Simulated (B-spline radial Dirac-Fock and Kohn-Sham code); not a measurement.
Scattering functions of Th⁷⁺

System: the Th⁷⁺ ion, 1s2 2s2 2p6 3s2 3p6 3d10 4s2 4p6 4d10 4f14 5s2 5p6 5d10 6s2 6p3.

Calculated with a radial finite-basis atomic code, using Dirac-Fock densities. f₀ is the Fourier transform of the spherical electron density, S the Waller-Hartree incoherent function, and s = sin θ/λ. The electron scattering factor follows from the Mott-Bethe formula f_e = 0.023934 Å⁻¹·(Z − f₀)/s².

```tsv
s (Å⁻¹)	f₀	S	f_e (Å)
0	83.000	0.000	–
0.03	82.771	0.228	192.234
0.04	82.595	0.403	110.771
0.05	82.370	0.623	73.048
0.06	82.098	0.887	52.538
0.08	81.418	1.532	32.096
0.09	81.014	1.905	26.553
0.11	80.089	2.736	19.604
0.14	78.448	4.134	14.107
0.17	76.564	5.632	11.127
0.2	74.510	7.159	9.268
0.25	70.886	9.649	7.320
0.3	67.221	11.996	6.058
0.36	62.992	14.611	4.988
0.44	57.825	17.827	3.978
0.54	52.159	21.588	3.106
0.65	46.811	25.503	2.447
0.8	40.762	30.429	1.841
0.97	35.280	35.304	1.392
1.18	29.863	40.159	1.034
1.43	24.687	44.722	0.764
1.74	19.890	49.489	0.554
2.12	16.189	54.551	0.393
```

f₀ starts at the number of electrons, 83, and has fallen to half at s ≈ 0.78 Å⁻¹. The sum of ⟨r²⟩ over the electrons is 34.63 bohr². For an ion f_e diverges as s goes to zero, because of the net charge.
